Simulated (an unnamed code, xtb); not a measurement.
One start relaxed at several levels (xtb for GFN2-xTB, else the unnamed code in def2-TZVP; the unnamed code runs restricted): H6S2Si2 (intended: SMILES S[SiH2][SiH2]S), torsions set: S1-Si2-Si3-S4 = 120 deg, H5-S1-Si2-Si3 = 60 deg, Si2-Si3-S4-H10 = -60 deg.

```xyz
10

S     -1.1331     1.8126    -1.3960
Si     0.1876     1.1352     0.1541
Si    -0.1071    -1.0550     0.4730
S      1.7396    -2.0824     0.0992
H     -2.2715     1.4123    -0.6721
H     -0.1122     1.8532     1.4016
H      1.5809     1.3896    -0.2404
H     -1.1395    -1.5488    -0.4502
H     -0.5297    -1.2940     1.8608
H      1.7847    -1.6225    -1.2300
```
Charge 0, spin multiplicity 1.

Saddle points are followed down their imaginary modes. Bonds are judged by distance (1.2 times the sum of covalent radii, 1.32 for bridging hydrogen, 1.5 where pieces are held stiffly; atoms across a flat four-ring of two O, N, S or halogen bridges, and doubly bridged s-block atoms, are not joined).

| level | first stationary point | lowering from it (kcal/mol) | final structure | point group | Si–Si bonds (Å) | S–Si bonds (Å) | Si–H bonds (Å) | lowest mode (cm⁻¹) | rough cost (core-s, shared machine) |
|---|---|---|---|---|---|---|---|---|---|
| GFN2-xTB | minimum | 0.0 | same bonds | Ci | 2.317 | 2.156 | 1.460 to 1.464 | 31 | - |
| PBE | minimum | 0.0 | same bonds | Ci | 2.351 | 2.162 | 1.496 to 1.498 | 40 | 300 |
| B3LYP (VWN5) | ___ | ___ | same bonds | Ci | ___ | ___ | ___ | 41 | 900 |

**Question.** Estimate the withheld B3LYP (VWN5) entries.

**Answer.** 
- B3LYP (VWN5), first stationary point: first-order saddle, 43i cm⁻¹
- B3LYP (VWN5), lowering from it (kcal/mol): 1.3
- B3LYP (VWN5), Si–Si bonds (Å): 2.353
- B3LYP (VWN5), S–Si bonds (Å): 2.163
- B3LYP (VWN5), Si–H bonds (Å): 1.483 to 1.484

The start (S–Si–Si–S = 120°) is eclipsed, near the top of the torsional barrier. The B3LYP relaxation met its force threshold (0.004 eV/Å) there, while the PBE one lingered and then slid off to the anti form. Stopping on the saddle is an accident of the optimisation, not a difference between the levels; the lowering is the drop from the eclipsed saddle to the anti minimum.

GFN2-xTB: Another start of this set ends 1.14 kcal/mol lower at this level (same bonds; that end against this one: another conformation, H–S–Si–Si torsions 180° against 61/62°; C2h).
PBE: Another start of this set ends 0.52 kcal/mol lower at this level (same bonds; that end against this one: another conformation, S–Si–Si–S torsions 49° against 180°; C1).
